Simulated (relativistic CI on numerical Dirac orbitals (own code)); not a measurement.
## Electric-dipole transitions in No VI

These numbers are calculated, not measured: Dirac-Coulomb-Breit CI, orbitals from a KLI potential per configuration, a model potential for QED, valence Slater integrals scaled by 0.85, P86 correlation energy added to each configuration (own radial code, finite nucleus).

CI space (outside the closed core [Xe] 4f14 5d10): 5f¹¹6s²6p⁶, 5f¹³6s²6p⁴, 5f¹²6s²6p⁵, 5f¹¹6s²6p⁵6d, 5f¹⁰6s²6p⁶6d, 5f¹⁰6s²6p⁶7s, 5f¹⁰6s²6p⁶5g, 5f¹¹6s²6p⁵6f, 5f¹⁰6s²6p⁶7p, 5f¹¹6s6p⁶6d, 5f¹³6p⁶, 5f¹³6s6p⁵, 5f⁹6s²6p⁶7s², 5f¹²6s6p⁵7s. Levels of other configurations are missing.

```
λ vac (Å)                    Lower                      Upper   A (s⁻¹)        gf  Branching (%)
   465.49   5f¹¹6s²6p⁶ ⁴I°15/2 [1]  5f¹⁰6s²6p⁶6d ⁴K15/2 [293]  6.82e+07  3.54e-02           61.7
   474.81   5f¹¹6s²6p⁶ ²H°11/2 [3]   5f¹⁰6s²6p⁶6d ²G9/2 [378]  1.33e+08  4.48e-02           23.8
   477.28    5f¹¹6s²6p⁶ ²G°9/2 [2]   5f¹⁰6s²6p⁶6d ⁴G9/2 [341]  1.20e+08  4.11e-02           18.1
   486.30    5f¹¹6s²6p⁶ ²P°3/2 [4]   5f¹⁰6s²6p⁶6d ²D5/2 [352]  3.17e+08  6.74e-02           55.9
   487.03    5f¹¹6s²6p⁶ ²G°9/2 [2]   5f¹⁰6s²6p⁶6d ⁴H9/2 [299]  1.62e+08  5.78e-02           44.9
   487.88    5f¹¹6s²6p⁶ ²G°9/2 [2]   5f¹⁰6s²6p⁶6d ⁴G7/2 [294]  1.34e+08  3.82e-02           35.8
   491.78    5f¹¹6s²6p⁶ ²P°3/2 [4]   5f¹⁰6s²6p⁶6d ²P1/2 [325]  2.07e+09  1.50e-01           95.7
   493.67    5f¹¹6s²6p⁶ ²G°9/2 [2]  5f¹⁰6s²6p⁶6d ²H11/2 [269]  6.28e+08  2.75e-01           53.5
   496.03   5f¹¹6s²6p⁶ ²H°11/2 [3]  5f¹⁰6s²6p⁶6d ²H11/2 [280]  1.26e+08  5.56e-02           15.9
   499.68   5f¹¹6s²6p⁶ ⁴I°13/2 [5]  5f¹⁰6s²6p⁶6d ⁴K13/2 [314]  1.03e+08  5.38e-02           28.9
   501.06    5f¹¹6s²6p⁶ ²G°9/2 [2]  5f¹⁰6s²6p⁶6d ⁴G11/2 [240]  1.18e+08  5.34e-02           72.3
   502.89   5f¹¹6s²6p⁶ ⁴I°15/2 [1]  5f¹⁰6s²6p⁶6d ⁴H13/2 [168]  1.93e+08  1.02e-01           65.8
   514.85   5f¹¹6s²6p⁶ ⁴I°15/2 [1]  5f¹⁰6s²6p⁶6d ⁴I15/2 [146]  1.92e+08  1.22e-01           91.3
   518.05   5f¹¹6s²6p⁶ ²H°11/2 [3]  5f¹⁰6s²6p⁶6d ⁴H13/2 [210]  8.80e+07  4.96e-02           16.4
   520.80  5f¹¹6s²6p⁶ ²K°15/2 [12]  5f¹⁰6s²6p⁶6d ²K15/2 [399]  1.54e+08  1.00e-01           41.0
   521.35   5f¹¹6s²6p⁶ ⁴G°11/2 [8]  5f¹⁰6s²6p⁶6d ⁴I13/2 [347]  1.31e+08  7.48e-02            5.9
   522.20   5f¹¹6s²6p⁶ ⁴I°13/2 [5]  5f¹⁰6s²6p⁶6d ⁴I13/2 [231]  9.19e+07  5.26e-02           56.0
   530.90   5f¹¹6s²6p⁶ ⁴I°13/2 [5]  5f¹⁰6s²6p⁶6d ⁴H13/2 [210]  1.38e+08  8.19e-02           25.7
   537.62   5f¹¹6s²6p⁶ ⁴I°15/2 [1]  5f¹⁰6s²6p⁶6d ⁴I15/2 [112]  1.41e+08  9.77e-02           99.9
   538.94   5f¹¹6s²6p⁶ ⁴I°13/2 [5]  5f¹⁰6s²6p⁶6d ⁴I13/2 [185]  8.23e+07  5.02e-02           88.0
   539.53    5f¹¹6s²6p⁶ ²D°5/2 [6]   5f¹⁰6s²6p⁶6d ²D5/2 [244]  2.12e+08  5.56e-02           71.4
   540.95    5f¹¹6s²6p⁶ ²P°3/2 [4]   5f¹⁰6s²6p⁶6d ²D5/2 [171]  2.94e+08  7.75e-02           90.9
   542.85  5f¹¹6s²6p⁶ ²K°13/2 [17]  5f¹⁰6s²6p⁶6d ²K15/2 [399]  1.82e+08  1.29e-01           48.6
   546.93   5f¹¹6s²6p⁶ ⁴I°15/2 [1]  5f¹⁰6s²6p⁶6d ⁴I15/2 [108]  1.68e+08  1.20e-01           98.6
   551.95  5f¹¹6s²6p⁶ ²K°15/2 [12]  5f¹⁰6s²6p⁶6d ⁴I15/2 [283]  1.28e+08  9.34e-02           57.8
   558.23   5f¹¹6s²6p⁶ ⁴I°15/2 [1]  5f¹⁰6s²6p⁶6d ⁶H15/2 [101]  9.56e+07  7.15e-02           98.3
   560.56   5f¹¹6s²6p⁶ ⁴G°11/2 [8]  5f¹⁰6s²6p⁶6d ⁴H13/2 [218]  1.06e+08  7.00e-02            7.8
   563.05   5f¹¹6s²6p⁶ ⁴I°15/2 [1]   5f¹⁰6s²6p⁶6d ⁶I17/2 [95]  1.01e+08  8.68e-02           99.9
   566.23    5f¹¹6s²6p⁶ ²G°9/2 [2]  5f¹⁰6s²6p⁶6d ⁴G11/2 [114]  2.46e+08  1.42e-01           69.6
   576.51   5f¹¹6s²6p⁶ ²H°11/2 [3]  5f¹⁰6s²6p⁶6d ⁴H13/2 [111]  6.50e+07  4.54e-02           48.8
```

Terms are leading LS components. Brackets give the number of a level in order of energy, since labels repeat. The list gives strong lines, with weight on those to low levels, without lines whose two gauges differ by over a factor of 2.5, among the lowest 400 of 9883 levels, so that lines to higher ones, which can be the strongest, are missing. Levels whose partners in the same complex of configurations lie outside the list can be far off, and so can their lines. Rates are taken at the computed energies, electric ones in the length gauge.

At this charge configurations can still be misplaced by up to about 7 % of their energy. Levels and lines within the n = 5 or 6 shells can be off by up to 10 % or somewhat more, and those that change n by about 2 %, since core polarisation is missing. Levels that differ in their count of f electrons can be misplaced by several ten thousand cm⁻¹, since the correlation energy of f electrons is missing or only estimated; rates across such gaps can be off by orders of magnitude.

LS names give the leading component of a level, which can be under half, so a name can repeat, a term be missing and a line seem to break the LS rules.

The run behind this took 30 s of wall time on one thread (processor not recorded).
